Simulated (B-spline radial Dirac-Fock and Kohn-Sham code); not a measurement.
**Hs⁶⁶⁺: scattering cross sections and density moments**

System: the Hs⁶⁶⁺ ion, [Kr] 4d6 (predicted ground configuration).

The run's input, task.json:

```json
{"items": [{
  "Z": 108,
  "q": 66,
  "cfg": [[1, 0, 2], [2, 0, 2], [2, 1, 6], [3, 0, 2], [3, 1, 6], [3, 2, 10], [4, 0, 2], [4, 1, 6], [4, 2, 6]],
  "A": 269,
  "rrms": 5.9666,
  "do": ["scatter"],
  "s": [0.0, 0.09, 0.11, 0.13, 0.16, 0.19, 0.23, 0.28, 0.34, 0.42, 0.5, 0.61, 0.74, 0.89, 1.08, 1.31, 1.58, 1.91, 2.32, 2.8, 3.39, 4.11, 4.97],
  "pz": [0, 0.1, 0.15, 0.21, 0.31, 0.44, 0.64, 0.93, 1.4, 2.0, 2.9, 4.1, 6.0, 8.7, 13.0, 18.0, 27.0, 39.0, 56.0, 82.0, 120.0],
  "hv_scatter": [1000, 2000, 5000, 8047.8, 10000, 17479.3, 20000, 500000]
}]}
```

Command: `python xray_run.py task.json out`

Method: relativistic Hartree-Fock (Dirac-Fock) wave functions, averaged over the configuration. Computed with a radial finite-basis atomic code.

```
Sum of ⟨r⟩                          : 5.833 bohr
Sum of ⟨r²⟩                         : 1.247 bohr²
Sum of ⟨1/r⟩                        : 931.45 per bohr
Langevin diamagnetic susceptibility : -0.988 × 10⁻⁶ cm³/mol
Lamb shielding (α²/3)Σ⟨1/r⟩         : 16530 ppm
```

Coherent scattering is the Thomson cross section weighted by f₀², without anomalous dispersion; incoherent scattering is Klein-Nishina weighted by S. The Lamb formula is the non-relativistic shielding expression. Electron correlation is left out. A dash stands where the photon energy is too low for the impulse approximation behind that column.

```csv
hν (keV),coherent (b),incoherent (b),incoherent per electron (b)
1,1172,–,–
2,1167,–,–
5,1133,–,–
8.0478,1074,–,–
10,1026,–,–
17.4793,814.9,–,–
20,745.4,–,–
500,7.402,11.18,0.266
```
